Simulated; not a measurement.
Values are calculated unless marked as measured or tabulated.
Cm6+, 90 electrons, occupied as [Rn] 5f4.

Code: a radial shooting solver on a logarithmic mesh with Libxc functionals. Model: scalar-relativistic Kohn-Sham, r2SCAN, spin-polarised, spherical densities, finite nucleus; open shells are filled with parallel spins first (spin-orbit coupling, left out, can overturn this in heavy ions); meta-GGA in the generalised Kohn-Sham scheme; Fermi nuclear charge, rms radius 5.8153 fm.

Energy parts (hartree):
| part | energy |
|---|---|
| total | -31195.6279 |
| kinetic | 37334.6615 |
| electron-nucleus | -79284.9688 |
| Hartree | 11261.8288 |
| exchange-correlation | -507.1494 |

Orbitals (lengths in bohr, moments of r in powers of bohr; r(90%) holds 90 % of the orbital's charge):
orbital  occ.  eigenvalue (hartree)  r(90%)   <1/r>      <r^2>      <r>
1s down     1             -4737.836  0.0238   132.6  0.0002317  0.01280
1s up       1             -4737.836  0.0238   132.6  0.0002317  0.01280
2s down     1             -904.5420  0.0841   31.31   0.003440  0.05370
2s up       1             -904.5418  0.0841   31.31   0.003440  0.05370
2p up       3             -740.6236  0.0830   25.51   0.003149  0.05065
2p down     3             -740.6235  0.0830   25.51   0.003149  0.05065
3s up       1             -234.4575   0.204   11.51    0.02202   0.1386
3s down     1             -234.4265   0.204   11.51    0.02202   0.1386
3p up       3             -189.2666   0.215   9.888    0.02403   0.1438
3p down     3             -189.2339   0.215   9.889    0.02403   0.1438
3d up       5             -152.4218   0.203   9.115    0.02011   0.1312
3d down     5             -152.3970   0.203   9.116    0.02011   0.1312
4s up       1             -63.85516   0.427   5.031     0.1006   0.2987
4s down     1             -63.84103   0.427   5.029     0.1007   0.2988
4p up       3             -49.06494   0.466   4.384     0.1186   0.3233
4p down     3             -49.05604   0.466   4.382     0.1186   0.3233
4d up       5             -34.97517   0.494   3.956     0.1289   0.3348
4d down     5             -34.96371   0.494   3.955     0.1289   0.3348
4f up       7             -20.40478   0.504   3.613     0.1249   0.3274
4f down     7             -20.37929   0.504   3.613     0.1248   0.3274
5s up       1             -16.89181   0.865   2.291     0.4218   0.6146
5s down     1             -16.80286   0.863   2.301     0.4194   0.6128
5p up       3             -12.23160   0.980   1.974     0.5351   0.6910
5p down     3             -12.10937   0.977   1.983     0.5320   0.6888
5d up       5              -7.47158    1.15   1.667     0.7171   0.7958
5d down     5              -7.32536    1.15   1.673     0.7150   0.7942
6s up       1              -4.76498    1.80   1.039      1.828    1.282
6s down     1              -4.65786    1.82   1.024      1.868    1.296
6p up       3              -3.47516    2.12  0.8641      2.527    1.508
6p down     3              -3.40291    2.15  0.8502      2.586    1.526
5f up       4              -3.01845    1.62   1.219      1.315    1.062
5f down     0              -2.87414    1.65   1.210      1.350    1.074
6d up       0              -2.17321    2.73  0.6722      4.084    1.911
6d down     0              -2.12106    2.74  0.6671      4.131    1.923
7s up       0              -1.88544    3.54  0.5145      7.174    2.544
7s down     0              -1.83013    3.59  0.5179      7.261    2.553

The highest occupied level is 5f up at -82.136 eV. Summed over all electrons, <r^2> = 39.87 bohr^2, which gives a Langevin (diamagnetic) susceptibility term of -31.6 x 10^-6 cm^3/mol. The density falls to 0.001 e/bohr^3 at r = 3.04 bohr. Spin moment in Bohr magnetons: 4.

Time and hardware: the calculation behind this needed 0.32 s (wall time) on one thread (processor not recorded).
